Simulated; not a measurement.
# C2H2Sn: structure from calculated spectroscopic constants

These gas-phase data were calculated for one isomer of C2H2Sn at PBE0-D3(BJ)/def2-SVP (harmonic, unscaled wavenumbers; equilibrium rotational constants with average atomic masses):

| Item | Value |
| --- | --- |
| rotational constants | 289.2, 2.896, 2.867 GHz |
| all wavenumbers above 1500 cm⁻¹ | 3143, 3069, 1722 |

Candidates:

(1) `C=[C]=[Sn]`, a singlet
(2) `C#[C][SnH]`, a singlet

Q: Which structure fits?

A: Candidate (1). No mode falls between 3300 and 3560 cm⁻¹, where the ≡C–H stretch of (2) would stand.

The same quantities for all candidates:

|  | rotational constants (GHz) | wavenumbers above 1500 cm⁻¹ | E above the lowest, PBE0-D3(BJ)/def2-SVP (kcal/mol) |
| --- | --- | --- | --- |
| (1) | 289.2, 2.896, 2.867 | 3143, 3069, 1722 | 0.0 |
| (2) | 156.7, 2.87, 2.819 | 3465, 2094, 1724 | 4.0 |

Atoms past krypton carry core potentials. Programs: an electronic-structure code.

Timing: 4 timed runs behind this (inputs of 5 atoms) took 22 s to 1.8 min of wall time each, on one thread of Intel Xeon at 2.5 GHz (Skylake/Cascade Lake). The hosts were shared, and the program was a development build.
